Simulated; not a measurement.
Two members of one family (Oligo(phenylene ethynylene)), computed with an electronic-structure code in the gas phase. The two geometries come from different levels. Binding counts from free atoms in the multiplicity of their measured ground term, without zero-point energy. Sets without diffuse functions give affinities that are too small. A dash marks a value that wasn't run or was left out as unsound. The structures are stationary points that may keep the symmetry of their start. Remarks come from the PBE and PBE0 runs and from stability tests at other levels; not every state was tested. A HOMO above zero means that the electron is unbound at that level and held by the basis, or that self-interaction error raises the level; the energy of removing that electron tells which. HOMO above LUMO (over both spins in singlets and doublets, within one spin in higher multiplets; at PBE or PBE0), or a gap under 0.15 eV within one spin, warns that the state may not be the lowest or that an electron is smeared out.

First: C#Cc1ccc(C#Cc2ccccc2)cc1 (singlet, charge 0, PBE-D4/def2-SVP geometry).

```xyz
26

C     5.306    2.697    3.500
C     4.364    2.218    2.878
C     3.267    1.660    2.154
C     2.828    0.336    2.411
C     1.756   -0.209    1.704
C     1.082    0.549    0.712
C    -0.014   -0.008   -0.011
C    -0.962   -0.490   -0.635
C    -2.060   -1.047   -1.358
C    -3.386   -0.905   -0.878
C    -4.459   -1.453   -1.591
C    -4.233   -2.150   -2.789
C    -2.923   -2.296   -3.275
C    -1.843   -1.753   -2.569
C     1.522    1.873    0.456
C     2.595    2.418    1.162
H     6.136    3.121    4.047
H     3.345   -0.258    3.178
H     1.423   -1.235    1.910
H    -3.559   -0.359    0.061
H    -5.484   -1.335   -1.208
H    -5.079   -2.579   -3.347
H    -2.741   -2.842   -4.213
H    -0.815   -1.865   -2.944
H     1.006    2.468   -0.312
H     2.929    3.445    0.956
```

| level | HOMO (eV) | LUMO (eV) | gap (eV) | vertical IE (eV) | vertical EA (eV) | vertical triplet (eV) | binding per atom (eV) |
| --- | --- | --- | --- | --- | --- | --- | --- |
| PBE-D4/def2-SVP | -5.56 | -2.32 | 3.24 | – | – | – | 5.66 |
| PBE-D4/def2-TZVP | -5.63 | -2.42 | 3.21 | 7.67 | 0.48 | 2.84 | 5.57 |
| r2SCAN-D4/def2-TZVP | -5.77 | -2.31 | 3.46 | – | – | – | 5.38 |
| PBE0-D4/def2-SVP | -6.51 | -1.60 | 4.91 | – | – | – | 5.53 |
| PBE0-D4/def2-TZVP | -6.53 | -1.67 | 4.86 | 7.93 | 0.34 | 2.95 | 5.44 |

Remarks: gap within one spin near zero at PBE or PBE0 (+1 doublet), HOMO above zero (-1 doublet), gap within one spin near zero at PBE or PBE0 (-1 doublet).

Second: C#Cc1ccc(C#Cc2ccc(C#Cc3ccccc3)cc2)cc1 (singlet, charge 0, r2SCAN-D4/def2-SVP geometry).

```xyz
38

C    -8.075    4.585    4.562
C    -7.125    4.045    4.024
C    -6.012    3.415    3.395
C    -6.013    2.023    3.160
C    -4.929    1.408    2.546
C    -3.804    2.163    2.145
C    -2.693    1.532    1.517
C    -1.737    0.987    0.978
C    -0.626    0.356    0.352
C    -0.570    0.220   -1.053
C     0.515   -0.396   -1.665
C     1.585   -0.901   -0.894
C     2.697   -1.533   -1.520
C     3.652   -2.074   -2.060
C     4.765   -2.706   -2.688
C     4.762   -4.099   -2.921
C     5.853   -4.712   -3.536
C     6.962   -3.954   -3.929
C     6.975   -2.574   -3.703
C     5.889   -1.949   -3.090
C     1.530   -0.767    0.511
C     0.445   -0.151    1.123
C    -3.804    3.556    2.380
C    -4.889    4.170    2.994
H    -8.914    5.060    5.037
H    -6.880    1.432    3.466
H    -4.936    0.329    2.367
H    -1.394    0.608   -1.657
H     0.549   -0.495   -2.752
H     3.894   -4.687   -2.613
H     5.838   -5.792   -3.711
H     7.815   -4.440   -4.412
H     7.839   -1.976   -4.009
H     5.894   -0.871   -2.912
H     2.354   -1.155    1.115
H     0.409   -0.051    2.211
H    -2.938    4.147    2.073
H    -4.881    5.249    3.172
```

**Question.** Estimate the same table for the second.

**Answer.** 
```csv
level,HOMO (eV),LUMO (eV),gap (eV),vertical IE (eV),vertical EA (eV),vertical triplet (eV),binding per atom (eV)
PBE-D4/def2-SVP,-5.54,-2.32,3.21,–,–,–,5.75
PBE-D4/def2-TZVP,-5.59,-2.42,3.17,7.26,0.86,2.88,5.66
r2SCAN-D4/def2-TZVP,-5.73,-2.31,3.42,–,–,–,5.46
PBE0-D4/def2-SVP,-6.49,-1.60,4.89,–,–,–,5.61
PBE0-D4/def2-TZVP,-6.49,-1.67,4.82,7.68,0.57,3.00,5.53
```

Remarks: gap within one spin near zero at PBE or PBE0 (+1 doublet), HOMO above zero (-1 doublet), gap within one spin near zero at PBE or PBE0 (-1 doublet).

Wall times: PBE-D4/def2-SVP single point (2 runs, 26 to 38 atoms), 2.7 to 3.3 s each; PBE0-D4/def2-SVP single point (2 runs, 26 to 38 atoms), 3.6 to 4.7 s each; r2SCAN-D4/def2-TZVP single point (2 runs, 26 to 38 atoms), 3.3 to 11 s each; PBE-D4/def2-TZVP single point (8 runs, 26 to 38 atoms), 3.2 to 9 s each; PBE0-D4/def2-TZVP single point (8 runs, 26 to 38 atoms), 3.7 to 18 s each; r2SCAN-D4/def2-SVP relaxation (38 atoms), 10 s; PBE-D4/def2-SVP relaxation (26 atoms), 10 s. They ran on one NVIDIA H100 GPU, with 2 threads of AMD EPYC 7R13. Launch command of the longest: `dft run in.yaml --threads 2 --pin off --events-out ev --progress --plain --max-ram 32768MiB --backend cuda --devices 0, --max-vram 18GiB`. The times give a sense of scale, and aren't a controlled comparison. The hosts and some GPUs were shared, so the times are rough. The program was a development build.
